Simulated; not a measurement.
Results of a calculation; reference values are marked as such.
Am I, 95 electrons, occupied as [Rn] 5f7 7s2. Code: a radial shooting solver on a logarithmic mesh with Libxc functionals. Model: scalar-relativistic Kohn-Sham, r2SCAN, spin-unpolarised, spherical densities, finite nucleus; meta-GGA in the generalised Kohn-Sham scheme; Fermi nuclear charge, rms radius 5.9048 fm.

Unscreened Slater integrals over Kohn-Sham orbitals (cm^-1).

integral,value
"F0(5f,5f)",149900
"F2(5f,5f)",72176
"F4(5f,5f)",46447
"F6(5f,5f)",33868
"F0(5f,7s)",60639
"G3(5f,7s)",3697.7
"F0(5f,6p)",125000
"F2(5f,6p)",56052
"G2(5f,6p)",39463
"G4(5f,6p)",28502
"F0(5f,6s)",143980
"G3(5f,6s)",46145
"F0(7s,7s)",47783
"F0(7s,6p)",59468
"G1(7s,6p)",5084.2
"F0(7s,6s)",60604
"G0(7s,6s)",1949.6
"F0(6p,6p)",113520
"F2(6p,6p)",61795
"F0(6p,6s)",124720
"G1(6p,6s)",76997
"F0(6s,6s)",141630

Derived for the open shells (J is the average intra-shell exchange parameter used in DFT+U). 5f: F4/F2 = 0.644, F6/F2 = 0.469, J = (286 F2 + 195 F4 + 250 F6)/6435 = 5931 cm^-1.

Cost: the calculation behind this took 0.23 s on one thread (processor not recorded).
